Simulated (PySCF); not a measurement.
Screening by computed properties: pick the candidate that meets the target.

Each SMILES stands for a single optimised conformer of the isolated species, non-relativistic unless stated; the electronic structure was computed with PySCF and density fitting.

Dipoles, sizes and rotational constants follow the conformer. The torsions of the flexible species, by atom-mapped SMILES:
- `[CH3:1][S:2][Si@@H:3]1[CH:4]=[CH:5][SiH2:6][C:7]([F:8])=[CH:9]1`: C1–S2–Si3–C4 64°

The conformers of `CC[Si@@H]1O[SiH2]O[Si@@H](N)O1`, `C1CC1[SiH]1N[SiH2]N[SiH2]N1` and `C[S@+]1CCC[C@@H]1CC#N` aren't listed.

Question: Wanted: HOMO energy between -10 eV and -7 eV (PBE0/pcSseg-1) and HOMO–LUMO gap below 8.5 eV (PBE0/pcSseg-1), at GFN2-xTB geometries. Which candidate meets both?
A. `C1CC1[SiH]1N[SiH2]N[SiH2]N1`
B. `[Si@H]1(O[SiH2]O[Si@@H](CC)O1)N`
C. `CS[Si@@H]1C=C[SiH2]C(F)=C1`
D. `C[S@+]1CCC[C@@H]1CC#N`

Answer: A. Computed values:
```
                        species  HOMO energy  HOMO–LUMO gap
          C[S@+]1CCC[C@@H]1CC#N    -13.44 eV        8.29 eV
[Si@H]1(O[SiH2]O[Si@@H](CC)O1)N     -7.78 eV        8.70 eV
    C1CC1[SiH]1N[SiH2]N[SiH2]N1     -7.07 eV        7.77 eV
     CS[Si@@H]1C=C[SiH2]C(F)=C1     -6.82 eV        5.41 eV
```

Timing: 4 timed runs behind this (PBE0/pcSseg-1 NMR shielding; inputs of 18 to 22 atoms) took 54 to 93 s of wall time each, on one thread of Arm Neoverse N1 or Intel Xeon (where recorded). Some hosts were shared with other jobs.
